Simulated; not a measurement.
Question: Valence configurations of Cm II (all share [Rn]). Calculated with a radial shooting solver on a logarithmic mesh with Libxc functionals: Dirac Kohn-Sham, BLYP, spin-unpolarised, spherical densities, finite nucleus; open shells fill j = l - 1/2 first; Fermi nuclear charge, rms radius 5.8153 fm. Order these by energy: 5f8 7s1; 5f7.5 7s1.5; 5f4 6d2 7s2 7p1; 5f5 6d2 7s2; 5f7 6d1 7s1; 5f7 6d0.5 7s1.5; 5f7 7s1.5 7p0.5; 5f7 7s1 7p1; 5f6 6d1 7s2; 5f7 7s2.

Answer: From the lowest, in eV above it: 5f8 7s1 0.000; 5f7.5 7s1.5 0.002; 5f7 7s2 0.918; 5f7 6d0.5 7s1.5 1.670; 5f7 6d1 7s1 2.504; 5f7 7s1.5 7p0.5 2.781; 5f7 7s1 7p1 4.672; 5f6 6d1 7s2 6.436; 5f5 6d2 7s2 16.241; 5f4 6d2 7s2 7p1 34.439. NIST lists [Rn] 5f7 7s2 as the ground configuration; this level of theory puts 5f8 7s1 lower, by 0.918 eV. The energies are those of spherical spin-averaged densities, not of single terms.

Time and hardware: 10 timed runs behind this took 0.26 to 0.29 s of wall time each (median 0.28 s), on one thread (processor not recorded).
